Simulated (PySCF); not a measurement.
# Two-photon absorption: `C=C(C)/C(C)=C/OC`, C₇H₁₂O

Cartesian coordinates in Å; atom numbers follow the order of the lines, from 1:
```xyz
20

C    -2.9717   -0.1484   -0.7264
C    -1.8068    0.4182   -0.3582
C    -1.7587    1.8895   -0.0464
C    -0.5708   -0.3705   -0.2538
C    -0.5990   -1.8405   -0.5464
C     0.5878    0.2248    0.1011
O     1.7469   -0.4524    0.2099
C     2.8699    0.3010    0.5746
H    -3.0562   -1.2101   -0.9645
H    -3.8845    0.4478   -0.8000
H    -1.0671    2.4230   -0.7188
H    -2.7521    2.3443   -0.1569
H    -1.4153    2.0733    0.9846
H     0.3923   -2.2859   -0.3988
H    -1.3144   -2.3626    0.1094
H    -0.9127   -2.0338   -1.5853
H     0.6480    1.2957    0.3218
H     3.7212   -0.3893    0.6334
H     3.0994    1.0817   -0.1729
H     2.7374    0.7825    1.5603
```

Computed with TDDFT CAM-B3LYP/aug-cc-pVDZ excited states, vertical, gas phase in PySCF. Geometry: PBE0-D3(BJ)/def2-SVP.

How strongly do the lowest singlets absorb one photon, and two photons of half the energy?

δ for parallel linear polarisation; σ at the peak of a Lorentzian of half width 0.1 eV, single beam; Ω is circular over linear.
| state | E (eV) | f | photon λ (nm) | δ (au) | σ (GM) | Ω | main |
| --- | --- | --- | --- | --- | --- | --- | --- |
| S1 | 5.02 | 0.044 | 493 | 390 | 3.61 | 1.48 | HOMO→LUMO 0.72 |
| S2 | 5.04 | 0.508 | 492 | 210 | 1.96 | 0.99 | HOMO→LUMO+1 0.89 |
| S3 | 5.58 | 0.030 | 445 | 11.2 | 0.13 | 1.50 | HOMO→LUMO+2 0.54, HOMO→LUMO+3 0.28 |
| S4 | 5.67 | 0.000 | 438 | 18.1 | 0.21 | 1.50 | HOMO→LUMO+3 0.60, HOMO→LUMO+2 0.28 |
| S5 | 6.09 | 0.007 | 407 | 130 | 1.76 | 1.46 | HOMO→LUMO+4 0.75 |
| S6 | 6.13 | 0.098 | 404 | 1020 | 14.01 | 0.33 | HOMO→LUMO+6 0.77, HOMO→LUMO+7 0.10 |

Among these, the strongest one-photon state is S2, the strongest two-photon state S6, with a dipole change of 5.8 D (relaxed, norm of the difference vector).

Cost: the PySCF run behind this (20 atoms in its input) needed 1.8 min on one thread of Arm Neoverse V1. The host was shared with other jobs.
